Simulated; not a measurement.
Reactions of CH$_{7}$BSSi (`B[SiH2]CS`).

Calculated with an electronic-structure code (gas phase, PBE0-D4/def2-TZVP geometries, no zero-point term in ΔE). CCSD(T)/CBS is the MP2 limit (def2-TZVPP, def2-QZVPP) plus CCSD(T) − MP2 in def2-TZVPP, frozen cores. This one scheme is used for every species. Each species was taken in one conformer, which may not be the lowest.

(1) Order these by ΔE at CCSD(T)/CBS, lowest first. (An estimate is asked.)
A. `B[SiH2]CS` + `N[SiH2]F` → `B[SiH2]N[SiH2]F` + CH₃SH
B. `B[SiH2]CS` → `BC[SiH2]S`
C. `B[SiH2]CS` → `BCS` + `[SiH2]`
D. `B[SiH2]CS` + H₂ → `[SiH3]CS` + BH₃
E. `B[SiH2]CS` + H₂S → `SC[SiH2]S` + BH₃
F. `B[SiH2]CS` + H–F → `F[SiH2]CS` + BH₃
G. `B[SiH2]CS` → `[SiH3]CBS`
H. `B[SiH2]CS` + `OC[SiH](F)F` → `BOC[SiH](F)F` + `[SiH3]CS`

Largest T1 diagnostic: 0.014, for `[SiH2]`.

## Answers

(1) G (-47.8 kcal/mol), H (-42.2 kcal/mol), B (-39.1 kcal/mol), F (-36.9 kcal/mol), E (-20.2 kcal/mol), A (-12.6 kcal/mol), D (-9.5 kcal/mol), C (+49.1 kcal/mol).

Wall-clock times of runs on species here: PBE0-D4/def2-TZVP vibrational analysis (15 runs), 0.15 s to 3.8 min each. They ran on 2 to 4 threads of various AMD EPYC, Arm Neoverse and Intel Xeon processors (where recorded). Some shared hosts; development build.
